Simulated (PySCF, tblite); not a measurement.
Isomers of C8H9Cl, one GFN2-xTB conformer each. Single-point energies are computed at PBE0/pcSseg-1 (PySCF, gas phase, no added dispersion term), electronic only.

| SMILES | GFN2-xTB relative energy (kJ/mol) |
| --- | --- |
| CCc1cccc(Cl)c1 | 0.0 |
| C/C=C\C=C\C#CCCl | 290.7 |

Conformers: `[CH3:1][CH2:2][c:3]1[cH:4][cH:5][cH:6][c:7]([Cl:8])[cH:9]1` with C1–C2–C3–C4 -89°; `[CH3:1]/[CH:2]=[CH:3]\[CH:4]=[CH:5]\[C:6]#[C:7][CH2:8][Cl:9]` with C2–C3–C4–C5 180°.

Task: What does PBE0/pcSseg-1 give for the same structures?

Result: 
| SMILES | PBE0/pcSseg-1 E (Eh) | PBE0/pcSseg-1 (kJ/mol) | GFN2-xTB (kJ/mol) | point group |
| --- | --- | --- | --- | --- |
| CCc1cccc(Cl)c1 | -769.89155 | 0.0 | 0.0 | C1 |
| C/C=C\C=C\C#CCCl | -769.78035 | 291.9 | 290.7 | Cs |

Both levels put the same isomer lowest. As drawn, the lower has an aromatic ring, which the higher lacks; the higher has a C≡C bond and a C=C bond outside aromatic rings, which the lower lacks.

Task: Which frontier levels, dipoles and rotational constants go with these structures?

Result: 
| SMILES | HOMO (eV, PBE0/pcSseg-1) | LUMO (eV) | dipole (D) | A, B, C (MHz) |
| --- | --- | --- | --- | --- |
| CCc1cccc(Cl)c1 | -7.07 | -0.45 | 2.09 | 2497, 865.8, 679.4 |
| C/C=C\C=C\C#CCCl | -6.33 | -1.49 | 3.14 | 6546, 328.7, 314.2 |

Task: What happens when harmonic zero-point energies from GFN2-xTB frequencies are added?

Result: 
| SMILES | ZPE (kJ/mol) | electronic (kJ/mol) | with ZPE (kJ/mol) |
| --- | --- | --- | --- |
| CCc1cccc(Cl)c1 | 377.9 | 0.0 | 0.0 |
| C/C=C\C=C\C#CCCl | 363.5 | 291.9 | 277.6 |

The zero-point energies span 14.4 kJ/mol. The order is unchanged.

Wall times with 18 atoms in the input, where recorded: PBE0/pcSseg-1 NMR shielding in PySCF (2 runs), 31 to 70 s each. They ran on one thread of Arm Neoverse N1 (where recorded). The times give a sense of scale. Some hosts were shared, so the times are rough.
